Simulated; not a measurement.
A set of 12 reactions (isomerisation), with CCSD(T)/CBS values in kJ/mol:

```
                                               reaction      ΔE
                                 `SC1NCO1` → `N=C(S)CO`   -95.7
                       `CN[SiH](N)S` → `NC(N)([SiH3])S`   298.9
`[GeH3][SiH2][GeH2][GeH3]` → `[SiH3][GeH2][GeH2][GeH3]`   -14.0
               `C[CH2][Al]([OH])[OH]` → `C[O][AlH][O]C`   153.6
                  `O[SiH](F)[AlH2]` → `O[SiH2][AlH][F]`   -41.8
                          `CC(F)C(=N)O` → `CC(N)(F)C=O`    12.7
                      `BB[SiH](O)C=N` → `BB1OCN1[SiH3]`  -142.8
          `O[SiH2][AlH][SiH3]` → `[SiH3][O][AlH][SiH3]`  -173.3
              `[OH][AlH][SiH2]P` → `O[P]([AlH2])[SiH3]`   138.7
                       `BN1[SiH2]C1F` → `C=NB(F)[SiH3]`  -171.2
            `CC/C=C/C(C)(C)C` → `C[C@@H]1CCC[C@H](C)C1`   -83.4
                                 `CC(C)=CN` → `CC1CCN1`    60.9
```

Program: an electronic-structure code. Geometries: PBE0-D4/def2-TZVP. ΔE: electronic, gas phase. CCSD(T)/CBS is the MP2 limit (def2-TZVPP, def2-QZVPP) plus CCSD(T) − MP2 in def2-TZVPP, frozen cores. Functionals use def2-TZVPP. B3LYP here is the variant with VWN-RPA as its local correlation; programs differ in this. For Ge outer-core shells are correlated without core-valence functions, which leaves a few kJ/mol of doubt a bond. Scalar relativity is left out up to krypton. Each species was taken in one conformer, which may not be the lowest.

Task: Give the mean, mean absolute and largest difference (level minus CCSD(T)/CBS, kJ/mol) for: PBE-D4, B3LYP-D4, ωB97X-V, B2PLYP, r2SCAN, PBE0, B3LYP, HF/def2-TZVPP, MP2/def2-TZVPP, SCS-MP2/def2-TZVPP, CCSD/def2-TZVPP, CCSD(T)/def2-TZVPP, SCS-MP2/def2-QZVPP, HF/CBS(def2). (Best estimate.)

Result: The calculation gave: 
| level | mean | mean absolute | largest |
| --- | --- | --- | --- |
| PBE-D4 | 1.1 | 8.4 | 27.5 |
| B3LYP-D4 | -0.9 | 7.1 | -19.7 |
| ωB97X-V | -2.9 | 8.3 | -17.1 |
| B2PLYP | -0.8 | 4.7 | -12.6 |
| r2SCAN | 1.0 | 4.0 | 9.7 |
| PBE0 | 0.6 | 6.0 | 19.4 |
| B3LYP | 0.4 | 7.7 | -20.8 |
| HF/def2-TZVPP | -3.6 | 12.7 | -36.6 |
| MP2/def2-TZVPP | -1.9 | 5.2 | -17.4 |
| SCS-MP2/def2-TZVPP | -3.3 | 4.8 | -15.7 |
| CCSD/def2-TZVPP | -1.6 | 3.9 | -8.9 |
| CCSD(T)/def2-TZVPP | -1.5 | 2.5 | -6.4 |
| SCS-MP2/def2-QZVPP | -2.4 | 4.4 | -14.1 |
| HF/CBS(def2) | -3.6 | 13.2 | -37.4 |

The largest T1 diagnostic in the set is 0.015, for `C=NB(F)[SiH3]` (customary mark 0.02).

CCSD(T)/CBS is a level of theory with its own doubt, and the functionals carry their triple-zeta basis error, so these figures describe this set and don't rank the functionals.

Wall times of runs on species here (8 to 24 atoms): PBE-D4/def2-TZVPP single point (24 runs), 1.7 to 6.5 s each on 2 to 4 threads, plus one NVIDIA H100 GPU for 4 of the runs; B3LYP-D4/def2-TZVPP single point (24 runs), 2.6 to 9.5 s each on 2 to 4 threads, plus one NVIDIA H100 GPU for 4 of the runs; PBE0-D4/def2-TZVP relaxation (24 runs), 9.5 s to 2.6 min each on 2 to 4 threads, plus one NVIDIA H100 GPU for 4 of the runs; PBE0-D4/def2-TZVP vibrational analysis (9 runs), 61 s to 5.2 min each on 2 to 4 threads, plus one NVIDIA H100 GPU for 2 of the runs. They ran on various AMD EPYC, Arm Neoverse and Intel Xeon processors (where recorded). Some hosts and some GPUs were shared, so the times are rough. The program was a development build.
